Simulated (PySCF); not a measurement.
**Field gradients at the hydrogen positions**

Compound: SnH2Me(vinyl), C3H8Sn.
Cartesian coordinates in Å at the PBE0-D3(BJ)/def2-SVP level; atoms count from 1:
```xyz
12
C3H8Sn angstrom
Sn     0.605    0.463    0.464
H      0.622    0.473    2.184
H      2.232    0.441   -0.094
C     -0.410    2.212   -0.268
H      0.067    3.120    0.126
H     -1.461    2.198    0.052
H     -0.372    2.239   -1.366
C     -0.411   -1.290   -0.240
C      0.035   -2.538   -0.076
H     -1.361   -1.145   -0.770
H      0.975   -2.767    0.439
H     -0.521   -3.406   -0.452
```

Level: PBE0/pcSseg-1 (def2-TZVP on Sn) (PySCF, non-relativistic but for the core potentials past Kr); Q(2H) = 0.00286 b; rigid geometry, the same for H and D, with no vibrational averaging.

Tabulate Vzz, the asymmetry η and χzz = 234.96 MHz × Q × Vzz for every hydrogen position.

```
atom  bonded to  bond length (Å)  Vzz (au)     η  χzz (kHz)
  H2        Sn1            1.721    0.1030  0.01         69
  H3        Sn1            1.720    0.1032  0.01         69
  H5         C4            1.099    0.3013  0.03        202
  H6         C4            1.099    0.3007  0.03        202
  H7         C4            1.099    0.3009  0.03        202
 H10         C8            1.098    0.2999  0.03        202
 H11         C9            1.096    0.2997  0.06        201
 H12         C9            1.097    0.2996  0.04        201
```

Average by the element that carries the hydrogen.

on Sn: 69 kHz over 2 positions, mean bond length 1.720 Å; on C: 202 kHz over 6 positions, mean bond length 1.098 Å.

Give the 2H NMR doublet splittings at H11 for a magnetic field along the z, y and x axes of the gradient: 3χ/2, 3χ(1 + η)/4, 3χ(1 − η)/4.

With |χ| = 201.4 kHz and η = 0.056: 302, 160 and 143 kHz, to first order and without motion.

Isolated species at its PBE0-D3(BJ)/def2-SVP geometry (one conformer only). Atoms past krypton carry effective core potentials; spin–orbit coupling is left out. A larger basis could move these couplings by a tenth or more.

Cost: the PBE0/pcSseg-1 Sn:def2-TZVP NMR shielding run behind this (12 atoms in its input) needed 8.2 s (wall time) on one thread (processor not recorded).
